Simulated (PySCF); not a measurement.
## Correlation energy of Ba⁻ (barium, charge -1)

[Xe] 5d1 6s2, 2D determinant. Calculation: PySCF 2.14, in aug-cc-pwCVTZ-X2C (11s10p8d4f, 109 functions); the spin-free X2C one-electron Hamiltonian (Gaussian nucleus). Frozen: [Kr] 4d10; 11 electrons correlated.

```
  level  correlation energy (mhartree)
   CCSD                        -211.85
    (T)                         -10.74
CCSD(T)                        -222.59
```

Diagnostics: T1 = 0.087, D1 = 0.3765, largest double amplitude 0.099.

Spin-orbit coupling, absent here, splits the open shell strongly. The configuration of this anion was assumed by filling the next shell in order. It is not the known or likely ground configuration (Ca⁻, Sr⁻ and Ba⁻, for instance, bind a p electron), so these values are not the electron affinity of the element. T1 exceeds 0.03, a sign that the reference determinant is poor.

Cost of the coupled-cluster step: of the order of 110 core-seconds, for 11 correlated electrons.

Iterations:

```
CC2 = 0
CCSD nocc = (np.int64(6), np.int64(5)), nmo = (86, 86)
frozen orbitals [[0, 1, 2, 3, 4, 5, 6, 7, 8, 9, 10, 11, 12, 13, 14, 15, 16, 17, 18, 19, 20, 21, 22], [0, 1, 2, 3, 4, 5, 6, 7, 8, 9, 10, 11, 12, 13, 14, 15, 16, 17, 18, 19, 20, 21, 22]]
max_cycle = 100
direct = 0
conv_tol = 1e-08
conv_tol_normt = 1e-06
diis_space = 8
diis_start_cycle = 0
Init t2, MP2 energy = -0.192035549964608
Init E_corr(UCCSD) = -0.192035549988445
cycle = 1  E_corr(UCCSD) = -0.200147010814884  dE = -0.00811146083  norm(t1,t2) = 0.163071
cycle = 2  E_corr(UCCSD) = -0.206409148130982  dE = -0.00626213732  norm(t1,t2) = 0.0765696
cycle = 3  E_corr(UCCSD) = -0.209360235660944  dE = -0.00295108753  norm(t1,t2) = 0.060378
cycle = 4  E_corr(UCCSD) = -0.211500894358793  dE = -0.0021406587  norm(t1,t2) = 0.0278531
cycle = 5  E_corr(UCCSD) = -0.211046166718216  dE = 0.000454727641  norm(t1,t2) = 0.0155399
cycle = 6  E_corr(UCCSD) = -0.211915194238952  dE = -0.000869027521  norm(t1,t2) = 0.00870928
cycle = 7  E_corr(UCCSD) = -0.21191716925819  dE = -1.97501924e-06  norm(t1,t2) = 0.00646517
cycle = 8  E_corr(UCCSD) = -0.211806200803852  dE = 0.000110968454  norm(t1,t2) = 0.00279205
cycle = 9  E_corr(UCCSD) = -0.211824920107841  dE = -1.8719304e-05  norm(t1,t2) = 0.00123804
cycle = 10  E_corr(UCCSD) = -0.211844421045169  dE = -1.95009373e-05  norm(t1,t2) = 0.000492238
cycle = 11  E_corr(UCCSD) = -0.211848895819363  dE = -4.47477419e-06  norm(t1,t2) = 0.000200093
cycle = 12  E_corr(UCCSD) = -0.211848121227136  dE = 7.74592227e-07  norm(t1,t2) = 9.04723e-05
cycle = 13  E_corr(UCCSD) = -0.211847930058414  dE = 1.91168722e-07  norm(t1,t2) = 3.833e-05
cycle = 14  E_corr(UCCSD) = -0.211847990165139  dE = -6.01067252e-08  norm(t1,t2) = 1.30292e-05
cycle = 15  E_corr(UCCSD) = -0.211848017366653  dE = -2.7201514e-08  norm(t1,t2) = 4.31412e-06
cycle = 16  E_corr(UCCSD) = -0.211848002650176  dE = 1.47164771e-08  norm(t1,t2) = 1.89772e-06
cycle = 17  E_corr(UCCSD) = -0.211848010071082  dE = -7.42090592e-09  norm(t1,t2) = 1.08568e-06
cycle = 18  E_corr(UCCSD) = -0.211848020929127  dE = -1.0858045e-08  norm(t1,t2) = 5.52042e-07
cycle = 19  E_corr(UCCSD) = -0.21184801937551  dE = 1.55361657e-09  norm(t1,t2) = 3.28602e-07
UCCSD converged
E(UCCSD) = -8131.814848472183  E_corr = -0.2118480193755101
UCCSD(T) correction = -0.0107394265434143
```
